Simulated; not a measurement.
Co III, configuration [Ar] 3d5 4p2 (not the ground configuration).

Calculated with a radial shooting solver on a logarithmic mesh with Libxc functionals: non-relativistic Kohn-Sham, LDA (Slater exchange, Perdew-Zunger correlation), spin-polarised, spherical densities, point nucleus; open shells are filled with parallel spins first.

Energy parts (hartree):
| part | energy |
|---|---|
| total | -1378.11102 |
| kinetic | 1376.63082 |
| electron-nucleus | -3254.24591 |
| Hartree | 555.04091 |
| exchange-correlation | -55.53684 |

Orbitals (lengths in bohr, moments of r in powers of bohr):
orbital	occ.	eigenvalue (hartree)	<1/r>	<r>
1s up	1	-276.9943	26.47	0.05700
1s down	1	-276.9889	26.47	0.05700
2s up	1	-33.86983	5.688	0.2595
2s down	1	-33.74506	5.700	0.2590
2p up	3	-29.62299	5.651	0.2268
2p down	3	-29.52622	5.663	0.2262
3s up	1	-5.08816	1.838	0.7703
3s down	1	-4.85844	1.825	0.7744
3p up	3	-3.80902	1.726	0.7966
3p down	3	-3.58244	1.711	0.8026
3d up	5	-1.68359	1.448	0.8870
3d down	0	-1.45977	1.423	0.9079
4p up	2	-0.75217	0.5220	2.506
4p down	0	-0.62346	0.4931	2.659

The highest occupied level is 4p up at -20.468 eV. The configuration is held as typed, so some empty levels lie below it. Virial ratio -V/T = 2.00108. Spin moment in Bohr magnetons: 7.

Run on one thread of a shared host, so times are rough (Arm Neoverse V2): 0.11 s of CPU time, 0.11 s wall, 14 iterations on 2486 mesh points.
